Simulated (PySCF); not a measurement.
## A survey of $^{17}$O NMR shifts

In vacuum, relativity neglected, equivalent nuclei averaged, a single conformation. GIAO PBE0/pcSseg-1 shieldings; coordinates at the GFN2-xTB level; PySCF 2.14.0 with density-fitted response routines.

Shieldings were converted by a linear fit to measured shifts: $^{17}$O (scatter 10.7 ppm rms, 12.2 ppm with the 3 outliers that the fit left out vs liquid water, solution or neat liquid). A few per cent of atoms miss by over 2 rms, more outside the fitted compound classes.

Give the $^{17}$O shifts of `CO[C@@H]1[C@@H](Cl)[C@H]1O[SiH2]O`, `C[SiH2]N([SiH2]N)[SiH2]O[SiH3]`, `C/N=C/[C@@H]([SiH3])C(=C=O)C=O`, `CC(C)C[Si@@H](C)O[SiH3]`, `O=C(O)Cc1ccccc1F`, `O=C(O)Cc1cccc(F)c1`.

Results:


```tsv
compound	environment	δ (ppm)
[CH3:1][O:2][C@@H:3]1[C@@H:4]([Cl:5])[C@H:6]1[O:7][SiH2:8][OH:9]	O7: oxygen bonded to C, Si	17.3
[CH3:1][O:2][C@@H:3]1[C@@H:4]([Cl:5])[C@H:6]1[O:7][SiH2:8][OH:9]	O9: oxygen bonded to Si, H	13.9
[CH3:1][O:2][C@@H:3]1[C@@H:4]([Cl:5])[C@H:6]1[O:7][SiH2:8][OH:9]	O2: ether oxygen	-10.6
C[SiH2]N([SiH2]N)[SiH2]O[SiH3]	oxygen bonded to 2 Si	-10.8
[CH3:1]/[N:2]=[CH:3]/[C@@H:4]([SiH3:5])[C:6](=[C:7]=[O:8])[CH:9]=[O:10]	O10: aldehyde oxygen	488.7
[CH3:1]/[N:2]=[CH:3]/[C@@H:4]([SiH3:5])[C:6](=[C:7]=[O:8])[CH:9]=[O:10]	O8: carbonyl oxygen	321.9
CC(C)C[Si@@H](C)O[SiH3]	oxygen bonded to 2 Si	-23.0
[O:1]=[C:2]([OH:3])[CH2:4][c:5]1[cH:6][cH:7][cH:8][cH:9][c:10]1[F:11]	O1: carbonyl oxygen	368.1
[O:1]=[C:2]([OH:3])[CH2:4][c:5]1[cH:6][cH:7][cH:8][cH:9][c:10]1[F:11]	O3: acid hydroxyl oxygen	151.1
[O:1]=[C:2]([OH:3])[CH2:4][c:5]1[cH:6][cH:7][cH:8][c:9]([F:10])[cH:11]1	O1: carbonyl oxygen	354.1
[O:1]=[C:2]([OH:3])[CH2:4][c:5]1[cH:6][cH:7][cH:8][c:9]([F:10])[cH:11]1	O3: acid hydroxyl oxygen	154.2
```

In solution the two oxygens of a carboxylic acid give one averaged line by proton exchange, and hydrogen bonding shields acid and N–H amide carbonyl oxygens by tens of ppm; neither is in these numbers.

Cost: 6 timed runs behind this (PBE0/pcSseg-1 NMR shielding; inputs of 18 to 24 atoms) took 31 to 91 s of wall time each (median 53 s), on one thread of various Intel Xeon processors (where recorded). Some hosts were shared, so the times are rough.
